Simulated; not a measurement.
Program: an electronic-structure code. Geometries: PBE0-D4/def2-TZVP. ΔE: electronic, gas phase. CBS: MP2 limit from def2 TZ/QZ plus the TZ coupled-cluster correction, frozen cores. DFT in def2-TZVPP. One conformer a species, not always the lowest.

Reaction (formal exchange of groups at a B–O bond): `BOB[SiH2][AlH2]` + `C1CC1` → `BC1CC1` + `OB[SiH2][AlH2]`

CCSD(T)/CBS gives +82.6 kJ/mol.

(1) Another level gave +93.7 kJ/mol. Which?
A. PBE0-D4/def2-TZVPP
B. BHLYP-D4/def2-TZVPP
C. MP2/def2-TZVPP
D. B2PLYP/def2-TZVPP

Largest T1 diagnostic among the species: 0.017.

Results:

(1) B. BHLYP-D4 93.7, PBE0-D4 84.2, B2PLYP 89.5, MP2/def2-TZVPP 78.9 kJ/mol.

At CCSD(T), def2-SVP lies +13.1 kJ/mol from the extrapolated value and def2-TZVPP −0.8 kJ/mol. In def2-TZVPP, CCSD(T) changes the Hartree–Fock value by −14.5 kJ/mol (the triples alone add −1.8 kJ/mol) and MP2 changes it by −17.4 kJ/mol.

CCSD(T)/CBS has its own doubt, a few kJ/mol and more with outer-core shells, so smaller differences from it don't rank the levels.

Wall-clock times of runs on species here: PBE0-D4/def2-TZVP vibrational analysis (4 runs), 63 s to 2.6 min each. They ran on 2 to 4 threads of AMD EPYC 9B45 or Arm Neoverse V1 (where recorded). Some shared hosts; development build.
